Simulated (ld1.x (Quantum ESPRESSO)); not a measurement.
actinium (Ac): PAW pseudisation with BLYP, scalar-relativistic reference atom.

ld1.x (Quantum ESPRESSO) 7.5 input, shortened:

```
&input
   title='Ac', zed=89., rel=1, dft='BLYP', iswitch=3,
   config='[Rn] 5f-2 6d1 7s1.75 7p0.25'
 /
 &inputp
   pseudotype=3, lpaw=.true., tm=.true., lloc=-2, rcloc=3.40,
   nlcc=.false.,
   which_augfun='GAUSS', rmatch_augfun=1.85
 /
8
6S  1  0   2.00   0.00  2.35  3.10  0.0
7S  2  0   1.75   0.00  2.35  3.10  0.0
6P  2  1   6.00   0.00  2.85  3.45  0.0
7P  3  1   0.25   0.00  2.85  3.45  0.0
6D  3  2   1.00   0.00  2.50  3.45  0.0
6D  3  2   0.00   4.60  2.50  3.45  0.0
5F  4  3  -2.00   0.10  2.50  3.10  0.0
5F  4  3  -2.00   1.55  2.50  3.10  0.0
 &test
   configts(1)='6s2 6p6 6d1 7s1.75 7p0.25'
 /
```

All-electron outer shells of the reference configuration (BLYP, scalar-relativistic, ld1.x):

```json
{"shell": "5d", "level (eV)": "-80.15", "outermost node (bohr)": "0.45", "outermost maximum (bohr)": "0.86"}
{"shell": "6s", "level (eV)": "-40.73", "outermost node (bohr)": "0.83", "outermost maximum (bohr)": "1.45"}
{"shell": "6p", "level (eV)": "-20.22", "outermost node (bohr)": "0.95", "outermost maximum (bohr)": "1.75"}
{"shell": "7s", "level (eV)": "-4.00", "outermost node (bohr)": "1.90", "outermost maximum (bohr)": "3.71"}
{"shell": "6d", "level (eV)": "-2.33", "outermost node (bohr)": "1.17", "outermost maximum (bohr)": "2.65"}
{"shell": "7p", "level (eV)": "-1.21", "outermost node (bohr)": "2.40", "outermost maximum (bohr)": "5.27"}
```

Task: Estimate the cutoffs (Ry, on a coarse ladder) from which the occupation-weighted sum of valence levels, in a spherical-Bessel basis at the reference potential, stays within 10 and 1 mRy of its value at 400 Ry.

Result: 10 Ry and 12 Ry.

Task: Does the potential have ghost states?

Result: No extra level below or beside the all-electron valence levels (s, p, d, f tested).

Task: Is the overlap operator S = 1 + Σ q|β⟩⟨β| positive definite (Bessel basis up to 400 Ry)?

Result: Yes: its lowest eigenvalue is 0.08 (p channel).

Its largest configuration-test error is -6.8 meV (6s2 6p6 6d1 7s0 7p0). Test run stopped at test 4 of 7 (negative rho).

Time and hardware: the run behind this took 8.3 s on one thread (processor not recorded).
